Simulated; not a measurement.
Sn3+, 47 electrons, occupied as [Kr] 4d10 5s1.

All-electron calculation, Dirac Kohn-Sham, BP86, spin-unpolarised, spherical densities, point nucleus. Program: a radial shooting solver on a logarithmic mesh with Libxc functionals.

Energy parts (eV):
part                       energy
total                 -168117.427
kinetic                177030.446
electron-nucleus      -406682.477
Hartree                 66040.192
exchange-correlation    -4505.588

Orbitals (lengths in bohr, moments of r in powers of bohr; r(max) is where P^2 peaks):
orbital	occ.	eigenvalue (eV)	r(max)	<1/r>	<r^4>
1s1/2	2	-29030.68	0.01877	53.10	3.404e-06
2s1/2	2	-4406.478	0.1062	12.31	0.0005911
2p1/2	2	-4118.027	0.08179	12.29	0.0003810
2p3/2	4	-3887.275	0.08631	11.45	0.0004479
3s1/2	2	-874.4103	0.3077	4.352	0.02646
3p1/2	2	-757.2377	0.2941	4.260	0.02568
3p3/2	4	-715.1066	0.3043	4.053	0.02915
3d3/2	4	-508.0094	0.2493	3.899	0.02492
3d5/2	6	-499.3142	0.2523	3.845	0.02593
4s1/2	2	-163.4603	0.7456	1.707	0.8542
4p1/2	2	-124.4888	0.7716	1.591	1.128
4p3/2	4	-116.8945	0.7962	1.524	1.292
4d3/2	4	-55.7953	0.8800	1.241	3.285
4d5/2	6	-54.7320	0.8895	1.224	3.452
5s1/2	1	-36.1098	1.891	0.6147	36.29
5p1/2	0	-27.4434	2.145	0.5316	63.85
5p3/2	0	-26.5514	2.212	0.5152	71.23

The highest occupied level is 5s1/2 at -36.110 eV. For comparison, the ionisation energy in NIST's Atomic Spectra Database is 40.74 eV (measured). In exact Kohn-Sham theory the highest level is minus the ionisation energy, but local and semilocal functionals leave it too shallow, through self-interaction and a potential that decays too fast; potentials with the right tail come closer. The density falls to 0.001 e/bohr^3 at r = 3.31 bohr. Summed over all electrons, <r^2> = 28.02 bohr^2, which gives a Langevin (diamagnetic) susceptibility term of -22.2 x 10^-6 cm^3/mol.

Beside tabulated values, note that spin-unpolarised runs miss the spin-polarisation part of the exchange energy of open shells.

Timing: the calculation behind this needed 0.14 s on one thread (processor not recorded).
